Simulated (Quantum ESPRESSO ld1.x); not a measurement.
All-electron atom: U22+ in [Xe] 4f14 5d2.

All-electron calculation, scalar-relativistic Kohn-Sham, LDA (Slater exchange, Perdew-Zunger correlation), spin-polarised, spherical densities, point nucleus; open shells are filled with parallel spins first. Program: ld1.x of Quantum ESPRESSO 7.5.

Energy parts (eV):
total: -756183.0
kinetic: 891109.5
electron-nucleus: -1880304.4
Hartree: 244933.1
exchange-correlation: -11921.2

Orbitals (lengths in bohr, moments of r in powers of bohr; r(max) is where P^2 peaks):
| orbital | occ. | eigenvalue (eV) | r(max) | <r^4> |
|---|---|---|---|---|
| 1s up | 1 | -116540 | 0.0081 | 1.955e-07 |
| 1s down | 1 | -116540 | 0.0081 | 1.955e-07 |
| 2s up | 1 | -22209.0 | 0.048 | 0.00002678 |
| 2s down | 1 | -22208.4 | 0.048 | 0.00002678 |
| 2p up | 3 | -18532.8 | 0.041 | 0.00002441 |
| 2p down | 3 | -18532.3 | 0.041 | 0.00002441 |
| 3s up | 1 | -5982.02 | 0.136 | 0.0009437 |
| 3s down | 1 | -5981.72 | 0.136 | 0.0009436 |
| 3p up | 3 | -4961.87 | 0.140 | 0.001126 |
| 3p down | 3 | -4961.55 | 0.140 | 0.001126 |
| 3d up | 5 | -4080.37 | 0.114 | 0.0008672 |
| 3d down | 5 | -4079.94 | 0.114 | 0.0008672 |
| 4s up | 1 | -1888.14 | 0.303 | 0.01885 |
| 4s down | 1 | -1887.60 | 0.303 | 0.01884 |
| 4p up | 3 | -1553.44 | 0.326 | 0.02602 |
| 4p down | 3 | -1552.89 | 0.326 | 0.02599 |
| 4d up | 5 | -1218.32 | 0.328 | 0.03211 |
| 4d down | 5 | -1217.68 | 0.328 | 0.03204 |
| 4f up | 7 | -863.635 | 0.282 | 0.03483 |
| 4f down | 7 | -862.959 | 0.282 | 0.03464 |
| 5s up | 1 | -773.712 | 0.618 | 0.2827 |
| 5s down | 1 | -771.193 | 0.618 | 0.2816 |
| 5p up | 3 | -660.725 | 0.680 | 0.4129 |
| 5p down | 3 | -657.899 | 0.680 | 0.4120 |
| 5d up | 2 | -538.440 | 0.743 | 0.6193 |
| 5d down | 0 | -535.479 | 0.743 | 0.6199 |

The highest occupied level is 5d up at -538.44 eV. Summed over all electrons, <r^2> = 10.45 bohr^2, which gives a Langevin (diamagnetic) susceptibility term of -8.28 x 10^-6 cm^3/mol.

Timing: the calculation behind this took 0.88 s of wall time on one thread (processor not recorded).
